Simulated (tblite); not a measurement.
Species: C5H10O3.
Numbering: `[CH3:1][O:2][C:3](=[O:4])[CH2:5][CH2:6][CH2:7][OH:8]` (hydrogens: H9, H10, H11 on C1; H12, H13 on C5; H14, H15 on C6; H16, H17 on C7; H18 on O8)

The geometry is computed with GFN2-xTB (gas phase).

Q: List the bond lengths, angles and torsions at this level.

A: 
```csv
bond,length (Å),order
C1–O2,1.421,single
O2–C3,1.339,single
C3=O4,1.203,double
C3–C5,1.509,single
C5–C6,1.528,single
C6–C7,1.530,single
C7–O8,1.407,single
"C1–H9, C1–H10, C1–H11",1.090,single
"C5–H12, C5–H13",1.092,single
"C6–H14, C6–H15",1.092,single
"C7–H16, C7–H17",1.096,single
O8–H18,0.964,single
```

Bonds in one row agree within 0.01 Å and their mean is given. Orders are formal, as drawn. A selection of angles:
```csv
angle,degrees
C1–O2–C3,116.3
O2–C3–O4,123.5
O2–C3–C5,111.0
O4–C3–C5,125.5
C3–C5–C6,111.9
C5–C6–C7,111.2
C6–C7–O8,112.5
H18–O8–C7,108.5
```

Dihedral angles: C1–O2–C3–O4 1° (synperiplanar); O2–C3–C5–C6 -153° (antiperiplanar); C3–C5–C6–C7 -159° (antiperiplanar); C5–C6–C7–O8 61° (synclinal); H18–O8–C7–C6 57° (synclinal). The mirror-image conformer, all signs reversed, is as good.

The C–C distances run from 1.509 Å (C3–C5, drawn single) to 1.530 Å (C6–C7, drawn single), a spread of 0.021 Å. Of the pairs four or more bonds apart, O4···H15 is among the closest relative to their van der Waals radii: 2.46 Å, 91 % of the sum of Bondi's values. The C–O distances run from 1.203 Å (C3=O4, drawn double) to 1.421 Å (C1–O2, drawn single), a spread of 0.218 Å. O2 (ester single-bonded oxygen) is bent (angle 116.3°).

Point group: C1 (no symmetry element, even within 0.4 Å). Its GFN2-xTB frequencies are all real (lowest 29 cm⁻¹). The numbers are those of one conformer (C1–O2–C3–O4 1°, O2–C3–C5–C6 -153°, C3–C5–C6–C7 -159°, C5–C6–C7–O8 61°, C6–C7–O8–H 57°). 3 starts were optimised and ended at 0.00, 1.50 and 1.51 kcal/mol (GFN2-xTB); the lowest of these is shown.

The run took 0.58 s wall on an Arm Neoverse V1 with one thread, no GPU (shared host). This is the geometry optimisation.
